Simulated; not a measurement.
The gradient vanishes at this geometry of FHSi.

```xyz
3

F      1.3314    -0.2555    -0.0049
Si    -0.0591     0.5646    -0.0058
H     -1.2723    -0.3091     0.0107
```
Charge 0, spin multiplicity 3.

### Question
Minimum or saddle, according to B3LYP (VWN5)/def2-TZVP, unrestricted as run?

### Answer
Minimum. Modes (cm⁻¹): 660, 856, 2084. At this level the state lies 159.5 kJ/mol above the end found at multiplicity 1. At this point <S²> = 2.00.
